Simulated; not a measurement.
Task: Cm LXXX, 17 electrons, occupied as [Ne] 3s2 3p5 (the NIST ground configuration). Calculated with a radial shooting solver on a logarithmic mesh with Libxc functionals: Dirac Kohn-Sham, LB94 model potential, spin-unpolarised, spherical densities, finite nucleus; open shells fill j = l - 1/2 first; Fermi nuclear charge, rms radius 5.8153 fm. Some entries of the table are withheld. Estimate them.

orbital,occ.,eigenvalue (hartree),<r> (bohr),<1/r> (bohr^-1)
1s1/2,2,-5000.610,0.01279,132.5
2s1/2,2,-1160.948,0.05240,34.14
2p1/2,2,(1),0.04210,(2)
2p3/2,4,(3),0.05261,(4)
3s1/2,2,-459.5189,0.1302,(5)
3p1/2,2,-449.5226,(6),13.14
3p3/2,3,-401.7410,(7),10.39

Result: 
(1) 2p1/2 eigenvalue (hartree): -1134.457
(2) 2p1/2 <1/r> (bohr^-1): 34.13
(3) 2p3/2 eigenvalue (hartree): -956.3215
(4) 2p3/2 <1/r> (bohr^-1): 24.20
(5) 3s1/2 <1/r> (bohr^-1): 13.19
(6) 3p1/2 <r> (bohr): 0.1209
(7) 3p3/2 <r> (bohr): 0.1372

Time and hardware: the run behind this took 0.07 s on one thread (processor not recorded).
